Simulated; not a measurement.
Sr, configuration [Kr] 5s2.

Calculated with a radial shooting solver on a logarithmic mesh with Libxc functionals: scalar-relativistic Kohn-Sham, LB94 model potential, spin-unpolarised, spherical densities, finite nucleus; Fermi nuclear charge, rms radius 4.224 fm.

Energy parts (hartree):
part                   energy
kinetic            3274.44074
electron-nucleus  -7677.80785
Hartree            1329.19102
(The LB94 potential has no energy functional, so no total or exchange-correlation energy is given.)

Orbitals (lengths in bohr, moments of r in powers of bohr; <r^-3> diverges for s and p1/2; r(90%) holds 90 % of the orbital's charge):
orbital  occ.  eigenvalue (hartree)  r(90%)     <r^-3>
1s          2             -589.5658  0.0699          -
2s          2             -80.39178   0.266          -
2p          6             -71.59779   0.244       1823
3s          2             -12.66438   0.730          -
3p          6              -9.82051   0.757      279.1
3d         10              -5.11106   0.802      35.88
4s          2              -1.69031    1.98          -
4p          6              -1.01748    2.32      32.81
5s          2              -0.23127    6.00          -
4d          0              -0.18389    4.55      1.447
5p          0              -0.13316    8.29      2.227
6s          0              -0.07517    14.0          -
4f          0              -0.02827    25.7  0.0005794

The highest occupied level is 5s at -6.293 eV. Summed over all electrons, <r^2> = 63.14 bohr^2, which gives a Langevin (diamagnetic) susceptibility term of -50 x 10^-6 cm^3/mol.

Run time: the run behind this took 4.5 s of wall time on one thread (processor not recorded).
